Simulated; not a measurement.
The gradient vanishes at this geometry of W(O)2(OH)2.

```xyz
7

W      0.0001     0.2430     0.3410
O      0.0004     1.7741     1.1172
O     -0.0002    -0.9872     1.5362
O     -1.5573     0.1065    -0.7293
H     -2.1877    -0.6207    -0.7239
O      1.5574     0.1059    -0.7293
H      2.1875    -0.6216    -0.7239
```
Charge 0, spin multiplicity 1.

Task: Minimum or saddle, according to B3LYP (VWN5)/def2-TZVP with def2 ECPs, restricted?

Result: Minimum. Vibrational wavenumbers (cm⁻¹): 199, 202, 216, 241, 256, 277 (the lowest ones). Another start of this set ends 1.90 kJ/mol lower at this level (same bonds; that end against this one: another conformation or arrangement; C2). Spin–orbit coupling is left out, which matters for heavy atoms.
